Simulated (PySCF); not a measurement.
Isomers of C4H12O2SSi2.

All values: PBE0/pcSseg-1 (PySCF) at GFN2-xTB geometries, gas phase, one conformer each.

(1) Rank by the lowest Hirshfeld charge on any atom, lowest value first.
A. `[CH3:1][O:2][Si@@H:3]([OH:4])/[CH:5]=[CH:6]/[SiH2:7][S:8][CH3:9]` with C1–O2–Si3–O4 60°, O2–Si3–O4–H 67°, O2–Si3–C5–C6 -153°, C5–C6–Si7–S8 -94°, C6–Si7–S8–C9 57°
B. `[CH3:1][S:2][Si@@H:3]([OH:4])[O:5][C@@H:6]1[SiH2:7][C@H:8]1[CH3:9]` with C1–S2–Si3–O4 -167°, S2–Si3–O4–H -39°, S2–Si3–O5–C6 -164°, Si3–O5–C6–Si7 56°
C. `[CH3:1][S@@:2](=[O:3])[C:4]([SiH3:5])([SiH3:6])[CH2:7][CH:8]=[O:9]` with C1–S2–C4–Si5 -55°, S2–C4–C7–C8 -69°, C4–C7–C8–O9 -17°
D. `[CH2:1]=[C:2]([Si@@H:3]([OH:4])[CH2:5][SiH3:6])[S@@:7]([CH3:8])=[O:9]` with C1–C2–Si3–O4 178°, C2–Si3–O4–H -24°, C2–Si3–C5–Si6 42°, C1–C2–S7–C8 104°
E. `[CH3:1][CH:2]([CH3:3])[O:4][C:5](=[O:6])[SiH2:7][S:8][SiH3:9]` with C1–C2–O4–C5 -157°, C2–O4–C5–O6 1°, O4–C5–Si7–S8 175°, C5–Si7–S8–Si9 7°
F. `[CH3:1][Si@@H:2](/[CH:3]=[CH:4]\[S@@:5]([CH3:6])=[O:7])[O:8][SiH3:9]` with C1–Si2–C3–C4 67°, C3–C4–S5–C6 101°, C1–Si2–O8–Si9 56°

(2) Rank by the lowest IAO charge on any atom, highest value first.
A. `[CH3:1][O:2][Si@@H:3]([OH:4])/[CH:5]=[CH:6]/[SiH2:7][S:8][CH3:9]` with C1–O2–Si3–O4 60°, O2–Si3–O4–H 67°, O2–Si3–C5–C6 -153°, C5–C6–Si7–S8 -94°, C6–Si7–S8–C9 57°
B. `[CH2:1]=[C:2]([Si@@H:3]([OH:4])[CH2:5][SiH3:6])[S@@:7]([CH3:8])=[O:9]` with C1–C2–Si3–O4 178°, C2–Si3–O4–H -24°, C2–Si3–C5–Si6 42°, C1–C2–S7–C8 104°
C. `[CH3:1][CH:2]([CH3:3])[O:4][C:5](=[O:6])[SiH2:7][S:8][SiH3:9]` with C1–C2–O4–C5 -157°, C2–O4–C5–O6 1°, O4–C5–Si7–S8 175°, C5–Si7–S8–Si9 7°
D. `[CH3:1][S@@:2](=[O:3])[C:4]([SiH3:5])([SiH3:6])[CH2:7][CH:8]=[O:9]` with C1–S2–C4–Si5 -55°, S2–C4–C7–C8 -69°, C4–C7–C8–O9 -17°
E. `[CH3:1][S:2](=[O:3])(=[O:4])[CH:5]1[CH2:6][SiH2:7][SiH2:8][CH2:9]1` with C1–S2–C5–C6 57°, S2–C5–C6–Si7 65°, C5–C6–Si7–Si8 27°, C6–Si7–Si8–C9 -2°, Si7–Si8–C9–C5 -22°

(3) Rank by the highest IAO charge on any atom, lowest value first.
A. `[CH3:1][S:2][Si@@H:3]([OH:4])[O:5][C@@H:6]1[SiH2:7][C@H:8]1[CH3:9]` with C1–S2–Si3–O4 -167°, S2–Si3–O4–H -39°, S2–Si3–O5–C6 -164°, Si3–O5–C6–Si7 56°
B. `[CH3:1][Si@@H:2](/[CH:3]=[CH:4]\[S@@:5]([CH3:6])=[O:7])[O:8][SiH3:9]` with C1–Si2–C3–C4 67°, C3–C4–S5–C6 101°, C1–Si2–O8–Si9 56°
C. `[CH3:1][Si@@H:2](/[CH:3]=[CH:4]/[S@@:5]([CH3:6])=[O:7])[O:8][SiH3:9]` with C1–Si2–C3–C4 115°, C3–C4–S5–C6 -111°, C1–Si2–O8–Si9 -113°
D. `[CH2:1]=[C:2]([Si@@H:3]([OH:4])[CH2:5][SiH3:6])[S@@:7]([CH3:8])=[O:9]` with C1–C2–Si3–O4 178°, C2–Si3–O4–H -24°, C2–Si3–C5–Si6 42°, C1–C2–S7–C8 104°
E. `[CH3:1][S:2][C@@H:3]1[CH2:4][CH2:5][O:6][Si@@H:7]1[O:8][SiH3:9]` with C1–S2–C3–C4 176°, O6–Si7–O8–Si9 -67°, S2–C3–C4–C5 -156°, C3–C4–C5–O6 40°, C4–C5–O6–Si7 -28°, C5–O6–Si7–O8 127°
F. `[CH3:1][S:2](=[O:3])(=[O:4])[CH:5]1[CH2:6][SiH2:7][SiH2:8][CH2:9]1` with C1–S2–C5–C6 57°, S2–C5–C6–Si7 65°, C5–C6–Si7–Si8 27°, C6–Si7–Si8–C9 -2°, Si7–Si8–C9–C5 -22°

## Answers

(1) F (-0.378 e), C (-0.354 e), D (-0.324 e), A (-0.306 e), B (-0.291 e), E (-0.194 e).

(2) C (-0.452 e), A (-0.788 e), B (-0.875 e), E (-0.892 e), D (-0.909 e).

(3) B (+1.127 e), D (+1.146 e), C (+1.166 e), A (+1.246 e), E (+1.307 e), F (+1.959 e).

All values together:

| SMILES | μ (D) | HOMO (eV) | LUMO (eV) | lowest IAO charge (e) | highest IAO charge (e) | lowest Hirshfeld charge (e) | highest Hirshfeld charge (e) |
| --- | --- | --- | --- | --- | --- | --- | --- |
| CS[Si@@H](O)O[C@@H]1[SiH2][C@H]1C | 1.39 | -6.47 | 0.17 | -0.797 (O) | +1.246 (Si) | -0.291 (O) | +0.418 (Si) |
| CS(=O)(=O)C1C[SiH2][SiH2]C1 | 4.12 | -7.71 | 0.14 | -0.892 (O) | +1.959 (S) | -0.317 (O) | +0.532 (S) |
| C[S@@](=O)C([SiH3])([SiH3])CC=O | 1.44 | -6.70 | -1.44 | -0.909 (O) | +1.091 (S) | -0.354 (O) | +0.335 (S) |
| C[Si@@H](/C=C\[S@@](C)=O)O[SiH3] | 3.66 | -6.65 | -1.12 | -0.907 (O) | +1.127 (Si) | -0.378 (O) | +0.423 (Si) |
| C[Si@@H](/C=C/[S@@](C)=O)O[SiH3] | 3.17 | -6.79 | -0.81 | -0.899 (O) | +1.166 (Si) | -0.353 (O) | +0.441 (Si) |
| CO[Si@@H](O)/C=C/[SiH2]SC | 2.34 | -6.73 | -1.18 | -0.788 (O) | +1.311 (Si) | -0.306 (O) | +0.453 (Si) |
| C=C([Si@@H](O)C[SiH3])[S@@](C)=O | 3.95 | -7.11 | -1.21 | -0.875 (O) | +1.146 (Si) | -0.324 (O) | +0.408 (Si) |
| CS[C@@H]1CCO[Si@H]1O[SiH3] | 1.45 | -6.13 | 0.14 | -0.878 (O) | +1.311 (Si) | -0.298 (O) | +0.453 (Si) |
| C=C(OC)[Si@@H](O[SiH3])SC | 1.62 | -6.79 | -0.25 | -0.885 (O) | +1.064 (Si) | -0.300 (O) | +0.390 (Si) |
| C[Si@@H](/C=C/[S@](C)=O)O[SiH3] | 3.60 | -6.79 | -0.83 | -0.899 (O) | +1.167 (Si) | -0.353 (O) | +0.441 (Si) |
| CC(C)OC(=O)[SiH2]S[SiH3] | 4.22 | -7.19 | -0.81 | -0.452 (O) | +0.658 (Si) | -0.194 (O/S) | +0.305 (Si) |
| CS[C@@H]1CCO[Si@@H]1O[SiH3] | 1.01 | -6.26 | 0.28 | -0.876 (O) | +1.307 (Si) | -0.297 (O) | +0.454 (Si) |

Conformers: `[CH3:1][S:2][Si@@H:3]([OH:4])[O:5][C@@H:6]1[SiH2:7][C@H:8]1[CH3:9]` with C1–S2–Si3–O4 -167°, S2–Si3–O4–H -39°, S2–Si3–O5–C6 -164°, Si3–O5–C6–Si7 56°; `[CH3:1][S:2](=[O:3])(=[O:4])[CH:5]1[CH2:6][SiH2:7][SiH2:8][CH2:9]1` with C1–S2–C5–C6 57°, S2–C5–C6–Si7 65°, C5–C6–Si7–Si8 27°, C6–Si7–Si8–C9 -2°, Si7–Si8–C9–C5 -22°; `[CH3:1][S@@:2](=[O:3])[C:4]([SiH3:5])([SiH3:6])[CH2:7][CH:8]=[O:9]` with C1–S2–C4–Si5 -55°, S2–C4–C7–C8 -69°, C4–C7–C8–O9 -17°; `[CH3:1][Si@@H:2](/[CH:3]=[CH:4]\[S@@:5]([CH3:6])=[O:7])[O:8][SiH3:9]` with C1–Si2–C3–C4 67°, C3–C4–S5–C6 101°, C1–Si2–O8–Si9 56°; `[CH3:1][Si@@H:2](/[CH:3]=[CH:4]/[S@@:5]([CH3:6])=[O:7])[O:8][SiH3:9]` with C1–Si2–C3–C4 115°, C3–C4–S5–C6 -111°, C1–Si2–O8–Si9 -113°; `[CH3:1][O:2][Si@@H:3]([OH:4])/[CH:5]=[CH:6]/[SiH2:7][S:8][CH3:9]` with C1–O2–Si3–O4 60°, O2–Si3–O4–H 67°, O2–Si3–C5–C6 -153°, C5–C6–Si7–S8 -94°, C6–Si7–S8–C9 57°; `[CH2:1]=[C:2]([Si@@H:3]([OH:4])[CH2:5][SiH3:6])[S@@:7]([CH3:8])=[O:9]` with C1–C2–Si3–O4 178°, C2–Si3–O4–H -24°, C2–Si3–C5–Si6 42°, C1–C2–S7–C8 104°; `[CH3:1][S:2][C@@H:3]1[CH2:4][CH2:5][O:6][Si@H:7]1[O:8][SiH3:9]` with C1–S2–C3–C4 177°, O6–Si7–O8–Si9 -72°, S2–C3–C4–C5 -159°, C3–C4–C5–O6 35°, C4–C5–O6–Si7 -16°, C5–O6–Si7–O8 -123°; `[CH2:1]=[C:2]([O:3][CH3:4])[Si@@H:5]([O:6][SiH3:7])[S:8][CH3:9]` with C1–C2–O3–C4 -1°, C1–C2–Si5–O6 -55°, C2–Si5–O6–Si7 51°, C2–Si5–S8–C9 -165°; `[CH3:1][Si@@H:2](/[CH:3]=[CH:4]/[S@:5]([CH3:6])=[O:7])[O:8][SiH3:9]` with C1–Si2–C3–C4 116°, C3–C4–S5–C6 108°; `[CH3:1][CH:2]([CH3:3])[O:4][C:5](=[O:6])[SiH2:7][S:8][SiH3:9]` with C1–C2–O4–C5 -157°, C2–O4–C5–O6 1°, O4–C5–Si7–S8 175°, C5–Si7–S8–Si9 7°; `[CH3:1][S:2][C@@H:3]1[CH2:4][CH2:5][O:6][Si@@H:7]1[O:8][SiH3:9]` with C1–S2–C3–C4 176°, O6–Si7–O8–Si9 -67°, S2–C3–C4–C5 -156°, C3–C4–C5–O6 40°, C4–C5–O6–Si7 -28°, C5–O6–Si7–O8 127°.

Cost: 12 timed runs behind this (PBE0/pcSseg-1 NMR shielding; inputs of 21 atoms) needed 40 s to 1.8 min of wall time each (median 95 s), on one thread of Arm Neoverse N1 or Arm Neoverse V2. The hosts were shared, so the times are rough.
